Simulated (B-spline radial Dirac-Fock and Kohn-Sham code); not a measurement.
# Scattering functions of U³¹⁺

System: the U³¹⁺ ion in the configuration 1s2 2s2 2p6 3s2 3p6 3d10 4s2 4p6 4d10 4f14 5s1.

Calculated with an atomic code on a B-spline grid, using relativistic Hartree-Fock (Dirac-Fock) wave functions, averaged over the configuration. f₀ is the Fourier transform of the spherical electron density, S the Waller-Hartree incoherent function, and s = sin θ/λ. The electron scattering factor follows from the Mott-Bethe formula f_e = 0.023934 Å⁻¹·(Z − f₀)/s².

```csv
s (Å⁻¹),f₀,S,f_e (Å)
0,61.000,0.000,–
0.06,60.864,0.108,207.005
0.08,60.758,0.192,116.836
0.1,60.622,0.299,75.099
0.12,60.457,0.428,52.427
0.15,60.155,0.664,33.874
0.18,59.790,0.946,23.794
0.23,59.044,1.513,14.911
0.28,58.136,2.187,10.338
0.35,56.618,3.280,6.913
0.44,54.303,4.873,4.660
0.55,51.046,6.994,3.240
0.68,46.819,9.602,2.339
0.85,41.115,12.998,1.686
1.06,34.464,16.995,1.226
1.31,27.831,21.308,0.895
1.64,21.602,26.243,0.626
2.03,17.250,31.277,0.434
2.53,14.229,36.752,0.291
3.15,11.680,41.903,0.194
3.92,8.939,46.209,0.129
4.88,6.536,49.781,0.086
6.07,5.078,52.774,0.056
```

f₀ starts at the number of electrons, 61, and has fallen to half at s ≈ 1.21 Å⁻¹. The sum of ⟨r²⟩ over the electrons is 5.150 bohr². For an ion f_e diverges as s goes to zero, because of the net charge.
